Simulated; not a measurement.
Bh, configuration [Rn] 5f14 6d5 7s2 (the NIST ground configuration). All-electron calculation, Dirac Kohn-Sham, PBEsol, spin-unpolarised, spherical densities, finite nucleus; open shells are shared between the two j in proportion to 2j + 1; Fermi nuclear charge, rms radius 5.97 fm (estimated from 0.836 A^(1/3) + 0.57 fm). Program: a radial shooting solver on a logarithmic mesh with Libxc functionals.

Normalised radial functions P(r) = r R(r) (large component), r in bohr:

```
   r/bohr * 5f5/2, o 5f7/2 (the largest magnitude, 1.21, reaches the edge; | marks zero, & curves that meet)
0.0006412                             &
 0.000883                             &
 0.001206                             &
 0.001648                             &
 0.002251                             &
   0.0031                             &
 0.004236                             &
 0.005787                             &
 0.007905                             &
  0.01089                             &
  0.01487                             &
  0.02032                             &
  0.02798                             &
  0.03823                             |&
  0.05222                             | &
  0.07135                             |   &
  0.09825                             |       &
   0.1342                             |           o*
   0.1834                             |              &
   0.2505                             |         *o
    0.345                          *o |
   0.4713          *o                 |
   0.6439  *o                         |
   0.8797     &                       |
    1.211              &              |
    1.655                      &      |
    2.261                           & |
    3.114                            o*
    4.254                             &
    5.811                             &
    7.939                             &
```

5f5/2: eigenvalue -37.894 eV, 1 radial node at r = 0.324 bohr, <r> = 0.822 bohr, 90 % of the charge inside 1.26 bohr. 5f7/2: eigenvalue -33.807 eV, 1 radial node at r = 0.330 bohr, <r> = 0.844 bohr, 90 % of the charge inside 1.30 bohr.

Time and hardware: the run behind this needed 0.23 s of wall time on one thread (processor not recorded).
